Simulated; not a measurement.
Consider the cleavage of the B–Ge bond: `[BH2][GeH2][CH3]` + `CCN` → `BNCC` + `[CH3][GeH3]`.

Isolated molecules relaxed with PBE0-D4/def2-TZVP; ΔE leaves out vibrations. CCSD(T)/CBS adds triple-zeta CCSD(T) − MP2 to the extrapolated MP2 energy (def2 sets, frozen cores). Functionals use def2-TZVPP. B3LYP here is the variant with VWN-RPA as its local correlation; programs differ in this. For Ge outer-core shells are correlated without core-valence functions, which leaves a few kJ/mol of doubt a bond. Scalar relativity is left out up to krypton. Each species was taken in one conformer, which may not be the lowest.

`[BH2][GeH2][CH3]`:

Cartesian coordinates in Å:
```
B 0.565 -0.045 1.825
Ge 0.491 0.476 -0.165
C -0.895 -0.432 -1.210
H -0.211 -0.813 2.313
H 1.402 0.430 2.534
H 1.871 0.206 -0.810
H 0.273 2.005 -0.258
H -0.738 -1.511 -1.188
H -0.876 -0.099 -2.248
H -1.880 -0.218 -0.793
```

`CCN`:

Cartesian coordinates in Å:
```
C -0.576 -0.168 -0.890
C 0.456 -0.421 0.200
N 0.543 0.596 1.236
H -0.582 -0.974 -1.630
H -0.367 0.768 -1.416
H -1.582 -0.096 -0.466
H 1.448 -0.525 -0.250
H 0.247 -1.378 0.689
H -0.352 0.702 1.700
H 0.764 1.496 0.827
```

`BNCC`:

```xyz
12

B     0.799   -0.221    1.830
N    -0.169   -0.351    0.850
C    -0.427    0.557   -0.248
C    -0.197   -0.085   -1.604
H     0.893   -1.073    2.666
H     1.515    0.740    1.814
H    -0.769   -1.163    0.853
H     0.231    1.418   -0.119
H    -1.457    0.929   -0.186
H    -0.845   -0.955   -1.744
H    -0.412    0.622   -2.408
H     0.839   -0.418   -1.703
```

`[CH3][GeH3]`:

Cartesian coordinates in Å:
```
C 0.731 0.267 -0.684
Ge -0.647 -0.237 0.605
H 1.617 -0.355 -0.553
H 0.361 0.139 -1.702
H 1.015 1.311 -0.546
H -1.046 -1.711 0.416
H -1.901 0.637 0.420
H -0.130 -0.051 2.043
```

CCSD(T)/CBS gives -1.78 eV.

**Question.** Another level gave -1.80 eV. Which?
A. LDA (SPW92)/def2-TZVPP
B. revPBE-D4/def2-TZVPP
C. B3LYP/def2-TZVPP
D. CAM-B3LYP-D4/def2-TZVPP

**Answer.** B. revPBE-D4 -1.80, B3LYP -1.85, CAM-B3LYP-D4 -1.91, LDA (SPW92) -2.00 eV.

Largest T1 diagnostic among the species: 0.012.

In def2-TZVPP, CCSD(T) changes the Hartree–Fock value by −0.03 eV (the triples alone add −0.02 eV) and MP2 changes it by −0.08 eV. At CCSD(T), def2-SVP lies −0.27 eV from the extrapolated value and def2-TZVPP −0.02 eV. Leaving LDA and LC-ωPBE aside and taking each functional with its dispersion term where it has one, the values spread over 0.11 eV, from CAM-B3LYP-D4 to revPBE-D4. LDA lies −0.18 eV from PBE without D4.

CCSD(T)/CBS has its own doubt, a few kJ/mol and more with outer-core shells, so smaller differences from it don't rank the levels.

Wall times of runs on species here (8 to 12 atoms): LC-wPBE/def2-TZVPP single point, 2.1 s; PBE-D4/def2-TZVPP single point (4 runs), 1.2 to 3.3 s each; CAM-B3LYP-D4/def2-TZVPP single point (4 runs), 1.4 to 3.8 s each; CCSD(T)/def2-SVP single point (4 runs), 1.2 to 5 s each; PBE0-D4/def2-TZVP relaxation (4 runs), 7.5 to 28 s each; PBE0-D4/def2-TZVP vibrational analysis (4 runs), 47 s to 2.9 min each. They ran on 2 threads of Intel Xeon 6975P-C (where recorded). Some hosts were shared with other jobs. The program was a development build.
